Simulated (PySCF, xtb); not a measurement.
C4H8NO, multiplicity 2. Atoms are numbered in the order given.

```xyz
14

C      1.6912    -0.9494    -0.1925
C      0.7880     0.1552     0.1258
O      1.2356     1.1935     0.6181
N     -0.5647    -0.0160    -0.1130
C     -1.4853     0.9981     0.3524
C     -1.1497    -1.2012    -0.6975
H      1.3782    -1.9771    -0.3848
H      2.7561    -0.7256    -0.1134
H     -2.1093     1.3718    -0.4785
H     -2.1580     0.5971     1.1333
H     -0.8996     1.8256     0.7706
H     -0.4527    -1.6889    -1.3910
H     -1.4717    -1.9406     0.0620
H     -2.0398    -0.9144    -1.2803
```
Charge 0, spin multiplicity 2.

The structure is a stationary point at r2SCAN-D4/def2-SVP. The isomer is the one that the SMILES or the coordinates give; other isomers of the formula were not compared.

These are IEF-PCM-B3LYP/def2-SVP (PySCF) values and carry that method's errors.

The values are the electrostatic part of the solvation free energy, E(continuum) − E(gas) at the gas-phase geometry, in a cavity of scaled van der Waals radii (PySCF's table); cavitation and dispersion terms are not included. The dipole moment in vacuum is 3.65 D.

Problem. Estimate the values in water (ε = 78.36), dimethylsulfoxide (ε = 46.83), 2-propanol (ε = 19.26). (An estimate is asked for; the answer gives what the named calculation found.)

Solution. 
```json
[
 {"solvent": "water", "ε": "78.36", "ΔG(elec) (kcal/mol)": "-6.4", "dipole (D)": "4.97"},
 {"solvent": "dimethylsulfoxide", "ε": "46.83", "ΔG(elec) (kcal/mol)": "-6.3", "dipole (D)": "4.95"},
 {"solvent": "2-propanol", "ε": "19.26", "ΔG(elec) (kcal/mol)": "-5.9", "dipole (D)": "4.88"}
]
```

For comparison, GFN2-xTB/ALPB(water) (xtb, at the GFN2-xTB geometry, all terms of that model) gives -7.3 kcal/mol.
